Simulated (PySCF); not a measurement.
This PySCF input asks for the NMR shieldings of `C[C](=O)[GeH2][O][C@@H]1CCO1`, C₅H₁₀GeO₃; the geometry comes from GFN2-xTB.

```python
import basis_set_exchange as bse
import numpy as np
from pyscf import gto, dft
from pyscf.prop import nmr

atoms = """
C     2.688207    0.287840    0.453022
C     1.775124    0.792144   -0.609624
O     1.606585    1.943472   -0.895318
Ge    0.675760   -0.604366   -1.607140
O    -0.313999   -1.609613   -0.492552
C    -1.054517   -0.990326    0.472344
C    -2.365397   -0.316548    0.036629
C    -1.694063    0.974903    0.501313
O    -0.503449    0.265904    0.870021
H     3.335396   -0.483240    0.036134
H     2.064092   -0.174124    1.217567
H     3.277123    1.090441    0.891946
H     1.342294   -1.773881   -2.295574
H    -0.276747    0.111851   -2.558059
H    -1.141926   -1.673761    1.329361
H    -3.249521   -0.619224    0.589066
H    -2.537987   -0.388585   -1.034252
H    -2.146086    1.454859    1.372896
H    -1.490693    1.721503   -0.270077
"""
names = dict.fromkeys(["C", "O", "Ge", "H"], "pcSseg-1")
basis = {el: gto.basis.parse(bse.get_basis(n, elements=[el], fmt="nwchem")) for el, n in names.items()}
mol = gto.M(atom=atoms, basis=basis, charge=0, verbose=0)
mf = dft.RKS(mol, xc="PBE0")
mf.grids.level = 2
mf.grids.alignment = dft.numint.BLKSIZE   # the property module wants whole blocks of grid points
mf.conv_tol = 1e-9
mf.kernel()

calc = nmr.RKS(mf)   # GIAO
C = mf.mo_coeff
Co = C[:, mf.mo_occ > 0]
resp = mf.gen_response(singlet=True, hermi=2)
def vind(x):   # induced exchange potential for any number of trial vectors
    d = np.einsum("pi,xij,qj->xpq", C, 2 * x.reshape(-1, C.shape[1], Co.shape[1]), Co, optimize=True)
    return np.einsum("xpq,pi,qj->xij", resp(d - d.transpose(0, 2, 1)), C, Co, optimize=True).ravel()
mo1, _ = nmr.rhf.solve_mo1(calc, with_cphf=vind)
sigma = calc.kernel(mo1)
for i, s in enumerate(sigma):   # ppm
    print("%2d %-2s %9.2f" % (i, mol.atom_pure_symbol(i), np.trace(s) / 3))
```

Task: Give the expected output.

Result: 
```
 0 C     149.07
 1 C     -41.05
 2 O    -396.91
 3 Ge   1445.78
 4 O     211.94
 5 C      81.88
 6 C     153.86
 7 C     121.73
 8 O     219.85
 9 H      29.23
10 H      28.46
11 H      29.53
12 H      26.45
13 H      26.57
14 H      25.63
15 H      28.98
16 H      29.25
17 H      27.14
18 H      27.22
```

These numbers come from an equivalent density-fitted implementation of the same equations, which agrees with the script to about 0.01 ppm for H and up to a few tenths of a ppm for heavy atoms, so last digits may differ.

Relativistic effects, spin–orbit coupling among them, are left out; they matter for Ge and for the light atoms bonded to it.

Size and cost of the density-fitted run: 227 basis functions, 75 s wall time on 1 thread of an Arm Neoverse V1, shared host; peak memory 1.1 GiB.
